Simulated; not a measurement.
All-electron atom: Cu4+ in [Ar] 3d7.

All-electron calculation, non-relativistic Kohn-Sham, TPSS, spin-polarised, spherical densities, point nucleus; open shells are filled with parallel spins first; meta-GGA in the generalised Kohn-Sham scheme. Program: a radial shooting solver on a logarithmic mesh with Libxc functionals.

Energy parts (hartree):
total: -1635.96333
kinetic: 1634.89529
electron-nucleus: -3851.45691
Hartree: 645.79492
exchange-correlation: -65.19662

Orbitals (lengths in bohr, moments of r in powers of bohr):
orbital  occ.  eigenvalue (hartree)  <1/r>
1s down     1             -324.6315  28.52
1s up       1             -324.6314  28.52
2s up       1             -41.02997  6.195
2s down     1             -40.95925  6.203
2p up       3             -36.23531  6.151
2p down     3             -36.17873  6.158
3s up       1              -6.73075  1.998
3s down     1              -6.57874  1.989
3p up       3              -5.22205  1.881
3p down     3              -5.07100  1.871
3d up       5              -2.68059  1.606
3d down     2              -2.53366  1.585

The highest occupied level is 3d down at -68.944 eV. Virial ratio -V/T = 2.00065. Spin moment in Bohr magnetons: 3. The electron density at the nucleus is 1.664e+04 e/bohr^3. The density falls to 0.001 e/bohr^3 at r = 2.42 bohr.

Run time: the calculation behind this took 0.09 s of wall time on one thread (processor not recorded).
